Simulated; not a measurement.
Born–Oppenheimer molecular dynamics of H8N2OSi (12 atoms, charge 0, multiplicity 1). It starts at the highest image of a converged band, a first-order saddle point between two minima.

The calculation used RKS PBE0-D4/def2-SVP.

```yaml
ensemble: NVE (velocity Verlet)
time_step: 0.5 fs
steps_asked: 200
starting_velocities_drawn_for: 100 K
seed: 7596
```

First frame:

```xyz
12
Properties=species:S:1:pos:R:3
Si 0.449 -0.491 0.043
O -1.475 -0.150 -0.449
H 0.445 -1.593 -0.982
H 1.941 -0.467 0.368
N -0.103 -0.501 1.665
H -0.792 0.824 -0.918
N 0.376 1.170 -0.879
H -1.800 -0.773 -1.108
H 0.529 -0.634 2.442
H -1.088 -0.570 1.887
H 0.890 1.206 -1.757
H 0.630 1.979 -0.313
```

(1) What does the run give?

(2) What happens to the structure?

(3) How do temperature and energy run in time?

## Answers

(1) The run went to its last step.

```
steps done                                               : 200
time covered                                             : 100 fs
mean temperature over the second half                    : 235 K
spread of the potential energy over the second half      : 7.9 meV per atom
mean potential energy of the second half above the start : -14.6 meV per atom
```

The conserved energy stayed within 0.036 meV per atom of its start (net change 0.01 meV per atom), so the integration is sound. The system heated up, since it started high on the potential surface and ran downhill. A run of 0.1 ps of so small a system gives no equilibrium averages. The orbitals stay closed-shell, which can raise the energy where a bond breaks towards radicals; this wasn't checked here.

(2) The step under study would form Si1–N7, O2–H6 and break Si1–O2, H6–N7. These pairs go: Si1–N7 1.90 → 2.81 Å, O2–H6 1.28 → 2.49 Å, Si1–O2 2.02 → 1.75 Å, H6–N7 1.22 → 1.02 Å. In the last frame they stand as before the step (other bonds may differ from the relaxed reactants and products). It ends as H3N + H5NOSi. Pairs count as bonded within 1.25 times the sum of covalent radii (0.12 Å more for H–H). The details hang on the random start.

(3) 
```tsv
time (fs)	T (K)	potential energy less start (eV)	conserved less start (meV/atom)
0.0	100	0.000	0.00
3.0	81	0.025	0.03
6.0	81	0.026	0.03
9.0	110	-0.012	0.01
12.0	134	-0.044	0.02
15.0	168	-0.087	0.03
18.0	222	-0.158	0.00
21.0	264	-0.212	0.03
24.0	310	-0.272	0.01
27.0	331	-0.299	0.00
30.0	321	-0.285	0.02
33.0	295	-0.252	0.00
36.0	244	-0.186	0.02
39.0	224	-0.160	0.03
42.0	240	-0.181	0.00
45.0	239	-0.180	0.02
48.0	235	-0.174	0.01
51.0	219	-0.154	0.00
54.0	179	-0.102	0.02
57.0	149	-0.063	0.01
60.0	126	-0.034	0.02
63.0	130	-0.039	0.03
66.0	169	-0.089	0.01
69.0	208	-0.139	0.02
72.0	234	-0.173	0.01
75.0	230	-0.168	0.00
78.0	209	-0.140	0.03
81.0	223	-0.159	0.01
84.0	258	-0.204	0.01
87.0	300	-0.258	0.02
90.0	338	-0.308	0.00
93.0	337	-0.307	0.02
96.0	338	-0.308	0.02
99.0	362	-0.339	0.01
```

Run time: 12 min on 2 threads of Arm Neoverse N1, with other jobs on the host, peak memory 0.2 GiB.
